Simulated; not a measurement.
Reactions of CH$_{6}$AlClSi, SMILES `[CH3][Al]([SiH3])[Cl]`.

Calculated with an electronic-structure code (gas phase, PBE0-D4/def2-TZVP geometries, no zero-point term in ΔE). CCSD(T)/CBS adds triple-zeta CCSD(T) − MP2 to the extrapolated MP2 energy (def2 sets, frozen cores). This one scheme is used for every species. Double bonds are as drawn, so ΔE can hold a change between cis and trans. DFT in def2-TZVPP. Elements past krypton have def2 core potentials. For I, In outer-core shells are correlated without core-valence functions, which leaves a few kJ/mol of doubt a bond. Each species was taken in one conformer, which may not be the lowest.

```json
{"reaction": "`[CH3][Al]([SiH3])[Cl]` + `O=C/C=C\\O` → `[CH3][Al-]1([Cl])[O]C=CC=[O+]1` + SiH₄", "B2PLYP (kcal/mol)": "-62.5"}
{"reaction": "`[CH3][Al]([SiH3])[Cl]` + `COB(O)F` → `COB(F)OC` + `[SiH3][AlH][Cl]`", "B2PLYP (kcal/mol)": "24.1"}
{"reaction": "`[CH3][Al]([SiH3])[Cl]` + `C/C(O)=C/Cl` → `C/C(O)=C(\\C)Cl` + `[SiH3][AlH][Cl]`", "B2PLYP (kcal/mol)": "10.2"}
{"reaction": "`[CH3][Al]([SiH3])[Cl]` + HI → `[CH3][Al]([Cl])[I]` + SiH₄", "B2PLYP (kcal/mol)": "-36.6"}
{"reaction": "`[CH3][Al]([SiH3])[Cl]` + `C[O][AlH][SH]` → `C[O][AlH][S][SiH3]` + `[CH3][AlH][Cl]`", "B2PLYP (kcal/mol)": "-12.2"}
{"reaction": "`[CH3][Al]([SiH3])[Cl]` + dimethylamine → `CN(C)[SiH3]` + `[CH3][AlH][Cl]`", "B2PLYP (kcal/mol)": "-8.9"}
{"reaction": "`[CH3][Al]([SiH3])[Cl]` + `N[SiH](O)Cl` → `N[SiH](Cl)O[SiH3]` + `[CH3][AlH][Cl]`", "B2PLYP (kcal/mol)": "-23.5"}
{"reaction": "`[CH3][Al]([SiH3])[Cl]` + `[OH][Al]([OH])[F]` → `[OH][Al]([F])[O][SiH3]` + `[CH3][AlH][Cl]`", "B2PLYP (kcal/mol)": "-25.0"}
{"reaction": "`[CH3][Al]([SiH3])[Cl]` + `C=C(O)Cl` → `C=C(Cl)O[SiH3]` + `[CH3][AlH][Cl]`", "B2PLYP (kcal/mol)": "-19.8"}
{"reaction": "`[CH3][Al]([SiH3])[Cl]` + `[OH][In]([OH])[OH]` → `[OH][In]([OH])[O][SiH3]` + `[CH3][AlH][Cl]`", "B2PLYP (kcal/mol)": "-22.7"}
```

Q: Give the CCSD(T)/CBS values in the same order. (Estimate.)

A: the program gave: -62.4, 25.0, 9.5, -37.0, -12.7, -8.5, -22.6, -23.8, -19.0, -22.2 kcal/mol.

Largest T1 diagnostic: 0.018, for `O=C/C=C\O`.

Wall-clock times of runs on species here (2 to 14 atoms): PBE0-D4/def2-TZVPP single point (24 runs), 0.35 to 6 s each on 2 to 4 threads, plus one NVIDIA H100 GPU for 3 of the runs; PBE0-D4/def2-TZVP vibrational analysis (21 runs), 3.6 s to 4.6 min each on 2 to 4 threads, plus one NVIDIA H100 GPU for 2 of the runs. They ran on various AMD EPYC, Arm Neoverse and Intel Xeon processors (where recorded). Some hosts and some GPUs were shared with other jobs. The program was a development build.
